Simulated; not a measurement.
Values are calculated unless marked as measured or tabulated.
Ac4+, configuration [Hg] 6p5.

Code: a radial shooting solver on a logarithmic mesh with Libxc functionals. Model: Dirac Kohn-Sham, SOGGA, spin-unpolarised, spherical densities, finite nucleus; open shells fill j = l - 1/2 first; Fermi nuclear charge, rms radius 5.6697 fm.

Energy parts (hartree):
total: -25763.3863
kinetic: 30987.4779
electron-nucleus: -65883.8141
Hartree: 9575.0378
exchange-correlation: -442.0878

Orbitals (lengths in bohr, moments of r in powers of bohr; <r^-3> diverges for s and p1/2):
| orbital | occ. | eigenvalue (hartree) | <r^-3> | <r^2> | small-component weight |
|---|---|---|---|---|---|
| 1s1/2 | 2 | -3923.256 | - | 0.0002876 | 1.18e-01 |
| 2s1/2 | 2 | -724.6281 | - | 0.004259 | 2.76e-02 |
| 2p1/2 | 2 | -698.6568 | - | 0.002952 | 2.77e-02 |
| 2p3/2 | 4 | -579.3022 | 31320 | 0.004121 | 2.38e-02 |
| 3s1/2 | 2 | -181.6226 | - | 0.02754 | 9.42e-03 |
| 3p1/2 | 2 | -169.6893 | - | 0.02480 | 9.38e-03 |
| 3p3/2 | 4 | -142.4390 | 7656 | 0.03098 | 8.21e-03 |
| 3d3/2 | 4 | -123.0703 | 1358 | 0.02335 | 8.10e-03 |
| 3d5/2 | 6 | -117.4455 | 1064 | 0.02500 | 7.81e-03 |
| 4s1/2 | 2 | -46.06540 | - | 0.1289 | 3.37e-03 |
| 4p1/2 | 2 | -40.72147 | - | 0.1291 | 3.27e-03 |
| 4p3/2 | 4 | -33.73744 | 1979 | 0.1576 | 2.82e-03 |
| 4d3/2 | 4 | -25.09400 | 326.3 | 0.1587 | 2.61e-03 |
| 4d5/2 | 6 | -23.79870 | 249.3 | 0.1680 | 2.50e-03 |
| 4f5/2 | 6 | -12.46850 | 59.84 | 0.1665 | 2.16e-03 |
| 4f7/2 | 8 | -12.14221 | 56.23 | 0.1713 | 2.11e-03 |
| 5s1/2 | 2 | -10.87556 | - | 0.5714 | 1.04e-03 |
| 5p1/2 | 2 | -8.85821 | - | 0.6276 | 9.47e-04 |
| 5p3/2 | 4 | -7.28643 | 443.4 | 0.7686 | 7.98e-04 |
| 5d3/2 | 4 | -4.33270 | 58.56 | 1.010 | 6.14e-04 |
| 5d5/2 | 6 | -4.10433 | 44.14 | 1.073 | 5.82e-04 |
| 6s1/2 | 2 | -2.70679 | - | 2.748 | 2.54e-04 |
| 6p1/2 | 2 | -2.12404 | - | 3.373 | 2.08e-04 |
| 6p3/2 | 3 | -1.84653 | 77.93 | 4.131 | 1.72e-04 |
| 5f5/2 | 0 | -1.20130 | 4.195 | 2.924 | 2.35e-04 |
| 5f7/2 | 0 | -1.17974 | 3.877 | 3.030 | 2.27e-04 |
| 6d3/2 | 0 | -1.12510 | 7.885 | 6.952 | 1.05e-04 |
| 6d5/2 | 0 | -1.09425 | 6.031 | 7.315 | 1.01e-04 |
| 7s1/2 | 0 | -1.02966 | - | 11.66 | 7.32e-05 |
| 7p1/2 | 0 | -0.85188 | - | 14.65 | 6.06e-05 |
| 7p3/2 | 0 | -0.78051 | 20.80 | 17.08 | 5.37e-05 |

The highest occupied level is 6p3/2 at -50.247 eV. The electron density at the nucleus is 4.839e+06 e/bohr^3. The density falls to 0.001 e/bohr^3 at r = 3.52 bohr.

Run on one thread of a shared host, so times are rough (Arm Neoverse N1): 0.26 s of CPU time, 0.26 s wall, 14 iterations on 2266 mesh points.
